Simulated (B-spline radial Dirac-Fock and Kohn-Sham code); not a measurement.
## Binding energies of Rf⁷⁰⁺

System: Rf⁷⁰⁺ in the configuration 1s2 2s2 2p6 3s2 3p6 3d10 4s2 4p4 (predicted ground configuration); nuclear rms radius 5.9532 fm (A = 267).

The computed values come from a B-spline atomic structure program: Dirac-Fock ΔSCF + Breit + QED. Correlation energy is missing from these numbers. Energies are counted from the vacuum level. Subshells whose hole state is unreliable or did not converge are left out.

All terms are in eV, carry their sign (relaxation lowers the binding energy) and add up to the binding energy; ⟨r⟩ is the mean radius of the orbital in the initial state.

```
subshell  −ε (Koopmans)  relaxation    Gaunt  retardation      QED  binding energy  ⟨r⟩ (bohr)
      1s       162745.8      -70.90  -827.63        80.78  -400.02        161528.1       0.011
      2s        35845.7      -26.20  -110.65         9.30   -72.41         35645.7       0.046
   2p1/2        34867.0      -32.39  -180.77        14.58   -10.92         34657.5       0.037
      3s        12680.7       -5.53   -26.01         2.54   -17.43         12634.2       0.119
   3p1/2        12243.1       -6.61   -40.56         2.84    -3.24         12195.5       0.111
   3d3/2         9802.2       -6.60   -18.32         1.92     0.93          9780.1       0.112
   3d5/2         9465.9       -5.81   -13.39         2.11     0.16          9448.9       0.118
      4s         6131.4       -0.68    -9.15         1.04    -5.92          6116.7       0.239
      4p         5518.6       -0.65   -10.05         1.98    -1.13          5508.8       0.262
```

For the deepest level, K (1s), the Breit terms make up -0.462 % of the binding energy, QED -0.248 % and orbital relaxation -0.044 %.

Going to the tabulated ground configuration of the next ion removes an electron from N2,3 (4p), computed at 5508.8 eV. NIST lists 5300 ± 60 eV as the ionisation energy of this species (theoretical), -208.76 eV from the computed value. Where a p, d or f shell is open in either ion the computed value averages over both j values and all terms, while the table refers to the lowest levels; that difference holds spin-orbit splitting (largest in heavy or highly charged ions), term energies where several electrons share open shells, and correlation, and it can reach 10 % or more.
